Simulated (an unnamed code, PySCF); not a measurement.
HClSSi, singlet, at a GFN2-xTB geometry, with bond 2-1 at 1.4 times its length. Base run: PySCF with CASSCF(4,6)/6-31G.

PySCF was given this input:
```python
from pyscf import gto, scf, mcscf
import numpy

mol = gto.M(
    atom='''
Si    0.072890   -0.051670    0.942971
Cl    1.632928   -1.493232   -0.969080
S    -1.201735    1.095066   -0.410256
H    -1.975149    1.585394    0.549774
''',
    basis='6-31g',
    charge=0,
    spin=0,
    verbose=4,
)

mf = scf.RHF(mol)
mf.kernel()
mc = mcscf.CASSCF(mf, 6, 4)
mc.fix_spin_(ss=0.0)
mc.kernel()
occ = numpy.linalg.eigvalsh(mc.fcisolver.make_rdm1(mc.ci, mc.ncas, mc.nelecas))[::-1]
ss = mc.fcisolver.spin_square(mc.ci, mc.ncas, mc.nelecas)[0]
print('natural occupations', occ.round(4), ' <S^2>', round(ss, 4))
```

Programs used: unnamed code, PySCF; a row that names a program was run with it.

Variants of this job, named by their change:

| change | ΔE vs base (mEh) | natural occupations | <S^2> of the state | outcome |
|---|---|---|---|---|
| base | 0.000 | 1.98 1.91 0.09 0.02 0.00 0.00 | 0.00 | converged |
| active space = 8 electrons, 9 orbitals | -31.713 | 1.99 1.98 1.96 1.92 0.08 0.04 0.01 0.01 0.01 | 0.00 | converged |
| code = unnamed | (withheld) | - | - | converged |
| correction = SC-NEVPT2 | (withheld) | 1.98 1.91 0.09 0.02 0.00 0.00 | 0.00 | converged |
| active space = 4 electrons, 4 orbitals | 3.658 | 1.99 1.93 0.07 0.01 | 0.00 | converged |
| orbitals = fixed (CASCI); correction = SC-NEVPT2 | -121.0 | 1.99 1.95 0.05 0.01 0.00 0.00 | 0.00 | converged |
| active space = 6 electrons, 4 orbitals | - | - | - | not converged |
| fix_spin_ = off | 0.000 | 1.98 1.91 0.09 0.02 0.00 0.00 | 0.00 | converged |
| active space = 10 electrons, 9 orbitals | (withheld) | (withheld) | 0.00 | converged |
| state_average = 2 states | 4.671 | - | - | converged |
| conv_tol = 1e-5 | 0.000 | 1.98 1.91 0.09 0.02 0.00 0.00 | 0.00 | converged |

Question: Complete the blanks.

Answer: 
- code = unnamed, ΔE vs base (mEh): -7.959
- correction = SC-NEVPT2, ΔE vs base (mEh): -122.7
- active space = 10 electrons, 9 orbitals, ΔE vs base (mEh): -28.561
- active space = 10 electrons, 9 orbitals, natural occupations: 1.99 1.99 1.97 1.96 1.93 0.07 0.04 0.04 0.01

Active orbitals are taken around the Fermi level unless the row says otherwise; CASSCF can end in different local minima, and two programs can end on different orbitals. State-averaged rows give the lowest state.
